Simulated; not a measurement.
Reaction (cleavage of the B–Si bond): `CB(O)[SiH2]I` + CH₃OH → `COB(C)O` + `[SiH3]I`

Program: an electronic-structure code. Geometries: PBE0-D4/def2-TZVP. ΔE: electronic, gas phase. CCSD(T)/CBS is the MP2 limit (def2-TZVPP, def2-QZVPP) plus CCSD(T) − MP2 in def2-TZVPP, frozen cores. This one scheme is used for every species. Functionals use def2-TZVPP. def2 core potentials past Kr. For I outer-core shells are correlated without core-valence functions, which leaves a few kJ/mol of doubt a bond. One conformer a species, not always the lowest.

```tsv
level	ΔE (kJ/mol)
ωB97M-V	-156.6
r2SCAN	-153.0
```

**Question.** What does CCSD(T)/CBS give? (Best estimate.)

**Answer.** The program gave: -150.9 kJ/mol. The listed levels differ from it by -5.7, -2.1 kJ/mol.

Largest T1 diagnostic among the species: 0.012.

The D4 term adds +4.4 kJ/mol with B3LYP and +2.7 kJ/mol with PBE0; it sums over pairs of atoms, weighted by their polarisabilities, and B3LYP, whose exchange is more repulsive, gets the larger term. From PBE to PBE0 (25 % exact exchange), in def2-TZVPP and without D4, ΔE moves by −6.8 kJ/mol.

B3LYP here is the variant with VWN-RPA as its local correlation; programs differ in this.

CCSD(T)/CBS has its own doubt, a few kJ/mol and more with outer-core shells, so smaller differences from it don't rank the levels.

Wall-clock times of runs on species here (5 to 12 atoms): PBE0-D4/def2-TZVPP single point (4 runs), 1.2 to 2.2 s each on 2 to 4 threads; CCSD(T)/def2-QZVPP single point, 87 s on 2 threads. The processor was Intel Xeon Platinum 8559C (where recorded). Some hosts were shared, and the program was a development build.
